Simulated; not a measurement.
Reactions of GeH6O3Si (`[OH][GeH]([OH])[O][SiH3]`).

Program: an electronic-structure code. Geometries: PBE0-D4/def2-TZVP. ΔE: electronic, gas phase. CCSD(T)/CBS adds triple-zeta CCSD(T) − MP2 to the extrapolated MP2 energy (def2 sets, frozen cores). This one scheme is used for every species. Functionals use def2-TZVPP. For Ge, Se outer-core shells are correlated without core-valence functions, which leaves a few kJ/mol of doubt a bond. Scalar relativity is left out up to krypton. Each species was taken in one conformer, which may not be the lowest.

```
                                                                                           reaction  CCSD(T)/CBS(def2) (kJ/mol)
                                  `[OH][GeH]([OH])[O][SiH3]` + `PS` → `[OH][GeH2][O][SiH3]` + `OPS`                           ?
          `[OH][GeH]([OH])[O][SiH3]` + `[SiH3]C[SeH]` → `[SiH3]C[Se][SiH3]` + `[OH][GeH]([OH])[OH]`                          41
                         `[OH][GeH]([OH])[O][SiH3]` + `BNC` → `BN(C)[SiH3]` + `[OH][GeH]([OH])[OH]`                          65
                       `[OH][GeH]([OH])[O][SiH3]` + `N=CF` → `F/C=N/[SiH3]` + `[OH][GeH]([OH])[OH]`                           ?
        `[OH][GeH]([OH])[O][SiH3]` + `C[CH](F)[ZnH]` → `F[CH]([SiH3])[ZnH]` + `C[O][GeH]([OH])[OH]`                           ?
                       `[OH][GeH]([OH])[O][SiH3]` + `C1CO1` → `[SiH3]C1CO1` + `[OH][GeH]([OH])[OH]`                         111
         `[OH][GeH]([OH])[O][SiH3]` + `N[SiH2]S[SiH3]` → `[OH][GeH2][O][SiH3]` + `N[SiH](O)S[SiH3]`                         -61
                   `[OH][GeH]([OH])[O][SiH3]` + `NC(N)=O` → `NC(=O)N[SiH3]` + `[OH][GeH]([OH])[OH]`                          47
                     `[OH][GeH]([OH])[O][SiH3]` + `CC(F)S` → `CC(F)S[SiH3]` + `[OH][GeH]([OH])[OH]`                          50
`[OH][GeH]([OH])[O][SiH3]` + `C[C]1=[CH][GeH2]1` → `[SiH3][C]1=[CH][GeH2]1` + `C[O][GeH]([OH])[OH]`                         154
```

Problem. Fill in the missing values. (Estimate.)

Solution. Computed: `[OH][GeH]([OH])[O][SiH3]` + `PS` → `[OH][GeH2][O][SiH3]` + `OPS`: +41.3 kJ/mol; `[OH][GeH]([OH])[O][SiH3]` + `N=CF` → `F/C=N/[SiH3]` + `[OH][GeH]([OH])[OH]`: +54.4 kJ/mol; `[OH][GeH]([OH])[O][SiH3]` + `C[CH](F)[ZnH]` → `F[CH]([SiH3])[ZnH]` + `C[O][GeH]([OH])[OH]`: +174.0 kJ/mol.

Largest T1 diagnostic: 0.015, for `F[CH]([SiH3])[ZnH]`.

Wall-clock times of runs on species here (5 to 12 atoms): PBE0-D4/def2-TZVPP single point (24 runs), 0.75 to 7 s each on 2 to 4 threads; PBE0-D4/def2-TZVP relaxation (24 runs), 4.7 to 78 s each on 2 to 4 threads, plus one NVIDIA H100 GPU for one of the runs; CCSD(T)/def2-TZVPP single point (22 runs), 4.2 s to 11 min each on 2 to 4 threads, plus one NVIDIA H100 GPU for one of the runs; PBE0-D4/def2-TZVP vibrational analysis (15 runs), 15 s to 4.3 min each on 2 to 4 threads. They ran on various AMD EPYC, Arm Neoverse and Intel Xeon processors (where recorded). Some hosts and some GPUs were shared, so the times are rough. The program was a development build.
